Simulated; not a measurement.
## 1,2-elimination

Start structure (SiN2H5Cl, closed shell), relaxed at PBE0-D4/def2-TZVP:

Si1  (-0.191, -0.418, 0.239)
N2  (0.110, 1.101, 0.937)
N3  (-0.007, -0.264, -1.441)
H4  (0.824, 0.154, -1.829)
H5  (-1.517, -1.048, 0.442)
Cl6  (1.135, -1.682, 1.209)
H7  (0.427, 1.183, 1.888)
H8  (-0.373, 1.923, 0.614)
H9  (-0.408, -0.949, -2.061)
(Å)

The step: SiN₂H₅Cl ([NH2][SiH]([NH2])[Cl]) → SiNH₂Cl ([NH][SiH][Cl]) + NH₃ (still joined by a long Si–N bond); bonds formed: N2–H4; bonds broken: N3–H4; bonds weakened to dative contacts: Si1–N2. Program: an electronic-structure code. Basis: def2-TZVPP and def2-QZVPP. Cores are frozen in the correlated methods. Extrapolation: Hartree–Fock as exp(−7.88 √X), correlation as X^−2.97. Energies below are by CCSD(T) at an estimated basis limit (MP2 extrapolated from triple and quadruple zeta, plus CCSD(T) − MP2 in triple zeta).

(1) What are the electronic barrier and the energy of the step, from the start structure to the end structure? (Judge from chemistry; the value comes from the calculation.)

The T1 diagnostic stays at or below 0.014.

## Answers

(1) Computed: Barrier 52.89 kcal/mol; step energy 44.54 kcal/mol (uphill); reverse barrier, their difference, 8.35 kcal/mol. Barrier and step energy count from the start structure, the reverse barrier from the end structure.

The saddle point: One imaginary mode of 1262i cm⁻¹.
```csv
pair,start (Å),saddle (Å),end (Å)
N2–H4,3.01,1.20,1.02
Si1–N2,1.70,1.85,1.92
N3–H4,1.01,1.46,2.28
```

Zero-point energy (harmonic, PBE0-D4): ZPE is 39.80 kcal/mol at the start and 37.55 kcal/mol at the saddle, so the barrier goes from 52.89 to 50.64 kcal/mol.

First-order rate constant out of the start structure at 498 K by transition-state theory, with harmonic vibrational free energies alone and no tunnelling: ΔA‡ = 51.76 kcal/mol, so k = (kB T/h) exp(−ΔA‡/kB T) ≈ 10^-10 s⁻¹ (an order of magnitude at best: rotation, the number of equivalent paths and anharmonicity are left out).

Labels in which every atom is bracketed show which atoms are joined, not bond orders.

For scale, one of the runs: CCSD(T)/def2-TZVPP, 216 basis functions, launched by `dft run in.yaml --threads 4 --pin off --events-out ev --progress --plain --max-ram 9574MiB`. The run took 110 s on 4 CPU threads of an AMD EPYC (shared host), with 3.1 GiB of host memory at its peak.
